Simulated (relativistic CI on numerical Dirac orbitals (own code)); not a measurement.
Calculated at this level of theory: Dirac-Coulomb-Breit CI, separate exchange-only KLI orbitals for each configuration, a model potential for QED, unscaled Slater integrals (own radial code, finite nucleus).

Configuration list (outside the closed core 1s2): 2s²2p⁴, 2s2p⁵, 2p⁶, 2s²2p³3s, 2s²2p³3p, 2s²2p³3d, 2p⁵3s, 2p⁵3p, 2p⁵3d, 2s2p⁴3s, 2s2p⁴3p, 2s2p⁴3d, 2s²2p³4s, 2s²2p³4p, 2s²2p³4d, 2s²2p³4f, 2s²2p²3s², 2s²2p²3s3p, 2s²2p³5s, 2s²2p²3s3d, 2s²2p³5p, 2s²2p²3p², 2s²2p³5d, 2s²2p³5f, 2s²2p³5g, 2s²2p²3p3d, 2s2p⁴4s, 2s2p³3s², 2s²2p²3d², 2s2p⁴4p, 2s2p⁴4d, 2s2p⁴4f, 2s2p³3s3p, 2s2p³3s3d, 2s2p³3p², 2s2p³3p3d. Levels of other configurations are missing.

At this charge energies of transitions that change n are usually good to better than 1 %, and those within a shell (Δn = 0) to a few per cent.

Outline of the computed level scheme of Fm XCIII. Lowest level of each configuration: 2s²2p⁴ ³P2 at 0.0 eV; 2s2p⁵ ³P°2 at 6689.8 eV; 2p⁶ ¹S0 at 13573.5 eV; 2s²2p³3s ³P°2 at 15494.4 eV; 2s²2p³3p ³D2 at 15697.5 eV; 2s²2p³3d ³D°2 at 17608.3 eV; 2s2p⁴3s ⁵P3 at 22085.2 eV; 2s2p⁴3p ³D°3 at 22296.4 eV.

Some strong electric-dipole decays among the lowest 45 levels: 2s²2p³3d ³D°3 → 2s²2p⁴ ³P2 (8.2e+15 s⁻¹); 2s²2p³3d ¹P°1 → 2s²2p⁴ ¹S0 (5.1e+15 s⁻¹); 2s²2p³3d ³D°2 → 2s²2p⁴ ³P2 (3.6e+15 s⁻¹); 2s2p⁴3p ³D°3 → 2s²2p⁴ ³P2 (2.0e+15 s⁻¹); 2s2p⁴3s ³P2 → 2s2p⁵ ³P°2 (1.0e+15 s⁻¹); 2s²2p³3s ¹D°2 → 2s²2p⁴ ¹D2 (1.0e+15 s⁻¹); 2s²2p³3s ³S°1 → 2s²2p⁴ ³P1 (9.7e+14 s⁻¹); 2s2p⁴3s ¹P1 → 2s2p⁵ ¹P°1 (9.6e+14 s⁻¹).

LS names give the leading component of a level, which can be under half, so a name can repeat, a term be missing and a line seem to break the LS rules.

Cost: the run behind this took 8.3 s on one thread (processor not recorded).
